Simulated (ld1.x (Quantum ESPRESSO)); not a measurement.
**Building the TM potential for Br (LDA (PZ), scalar-relativistic).**

```json
{"Element": "Br", "Generator": "ld1.x (Quantum ESPRESSO) 7.5", "Type": "norm-conserving Troullier–Martins (Kleinman–Bylander form)", "Functional": "LDA (PZ)", "Relativity": "scalar-relativistic", "Frozen core": "[Ar]", "Valence charge": "17", "Reference configuration": "3d10 4s2 4p5", "Partial waves": "4p (bound): rc 1.20 bohr; 3d (bound): rc 1.05 bohr; 4s (bound): rc 1.30 bohr", "Local potential": "the s channel", "Core correction": "a·sin(br)/r model core, default radius (core density twice the valence density)"}
```

All-electron outer shells of the reference configuration (LDA (PZ), scalar-relativistic, ld1.x):

```tsv
shell	level (eV)	outermost node (bohr)	outermost maximum (bohr)
3s	-237.20	0.23	0.48
3p	-173.21	0.21	0.48
3d	-67.00	–	0.43
4s	-20.32	0.67	1.41
4p	-8.01	0.70	1.66
```

Task: Estimate the cutoffs (Ry, on a coarse ladder) from which the occupation-weighted sum of valence levels, in a spherical-Bessel basis at the reference potential, stays within 10 and 1 mRy of its value at 400 Ry.

Result: 260 Ry and over 300 Ry.

Task: Does the potential have ghost states?

Result: Ghost state, extra bound levels that the all-electron valence spectrum of the same l lacks: p at -64.0 eV. A true bound ghost makes a file unfit for plane-wave use.

Task: Which valence shell sets the plane-wave cutoff?

Result: 3d: its level needs 260 Ry to come within 1 mRy, against 90 Ry for 4p.

Its largest configuration-test error is -33 meV (3d10 4s2 4p2). 2 of 9 tests not solved or not reliable.

The calculation behind this took 2.5 s of wall time on one thread (processor not recorded).
